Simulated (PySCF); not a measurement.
Isomers of CH6OSi. Gas-phase values, no solvent. One relaxed conformer stands for each flexible species; it need not be the lowest. Strings in code marks are SMILES.

The S1–T1 gap (TDA) from two functionals at the same geometries (r2SCAN-D4/def2-TZVP), both in PySCF: PBE-D3(BJ)/def2-TZVP and r2SCAN-D4/def2-TZVP. Excitations are Tamm–Dancoff values on a coarser integration grid. The basis has no diffuse functions, so Rydberg states are missing or too high.

| species | PBE-D3(BJ)/def2-TZVP (eV) |
|---|---|
| `OC[SiH3]` (H–O–C–Si torsion 60°) | 0.32 |
| `CO[SiH3]` | 0.27 |
| `C[SiH2]O` (C–Si–O–H torsion 70°) | 0.31 |

**Question.** What does r2SCAN-D4/def2-TZVP give for each?

**Answer.** 
- `OC[SiH3]` (H–O–C–Si torsion 60°): 0.44
- `CO[SiH3]`: 0.37
- `C[SiH2]O` (C–Si–O–H torsion 70°): 0.43
Over these rows, drawn at random from the members with no instability flagged (it was tested for open shells, ions and some series alone), PBE minus r2SCAN-D4: mean -0.11 eV, from -0.13 eV to -0.09 eV.
